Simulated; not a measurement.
Reactions of BrGaH3N (`[NH2][GaH][Br]`).

Computed with an electronic-structure code on PBE0-D4/def2-TZVP structures; ΔE is electronic, products minus reactants. CBS: MP2 limit from def2 TZ/QZ plus the TZ coupled-cluster correction, frozen cores. This one scheme is used for every species. Functionals use def2-TZVPP. Elements past krypton have def2 core potentials. For Br, Ga, In, Sn, Te outer-core shells are correlated without core-valence functions, which leaves a few kJ/mol of doubt a bond. Scalar relativity is left out up to krypton. Each species was taken in one conformer, which may not be the lowest. Close contacts that the SMILES don't draw, and that count in the energies: Ga···F 2.17 Å in `FC([SiH3])[O][GaH][Br]`.

| reaction | RPA@PBE/def2-TZVPP (kJ/mol) | CCSD(T)/CBS(def2) (kJ/mol) |
| --- | --- | --- |
| `[NH2][GaH][Br]` + `[SiH3][GaH][Cl]` → `[Cl][GaH][Br]` + `[NH2][GaH][SiH3]` | 6 | 7 |
| `[NH2][GaH][Br]` + `F[Si](F)(F)[AlH2]` → `[NH2][GaH][AlH2]` + `F[Si](F)(F)Br` | 23 | 24 |
| `[NH2][GaH][Br]` + silanol → `[NH2][GaH][O][SiH3]` + HBr | 47 | 57 |
| `[NH2][GaH][Br]` + `[OH][Al]([F])[TeH]` → `[OH][GaH][Br]` + `[NH2][Al]([F])[TeH]` | 25 | 29 |
| `[NH2][GaH][Br]` + `[OH][SnH2][OH]` → `[NH2][GaH][OH]` + `[OH][SnH2][Br]` | -1 | -5 |
| `[NH2][GaH][Br]` + `C[SiH](N)O` → `[NH2][GaH][NH2]` + `C[SiH](O)Br` | 56 | 52 |
| `[NH2][GaH][Br]` + `CCl` → `[NH2][GaH][CH2]Cl` + HBr | 143 | 150 |
| `[NH2][GaH][Br]` + `[F][In]([Cl])[Cl]` → `[NH2][Ga]([Cl])[Br]` + `[F][InH][Cl]` | -19 | -16 |
| `[NH2][GaH][Br]` + H–F → `[F][GaH][Br]` + NH₃ | -39 | -32 |
| `[NH2][GaH][Br]` + `OC(F)[SiH3]` → `FC([SiH3])[O][GaH][Br]` + NH₃ | -27 | -18 |

Largest T1 diagnostic: 0.015, for `[F][InH][Cl]`.

Wall-clock times of runs on species here (2 to 11 atoms): PBE0-D4/def2-TZVPP single point (29 runs), 0.15 to 4.9 s each on 2 to 4 threads, plus one NVIDIA H100 GPU for one of the runs; PBE0-D4/def2-TZVP vibrational analysis (29 runs), 1.2 s to 2.6 min each on 2 to 4 threads, plus one NVIDIA H100 GPU for one of the runs. They ran on various AMD EPYC and Arm Neoverse processors (where recorded). Some hosts and some GPUs were shared with other jobs. The program was a development build.
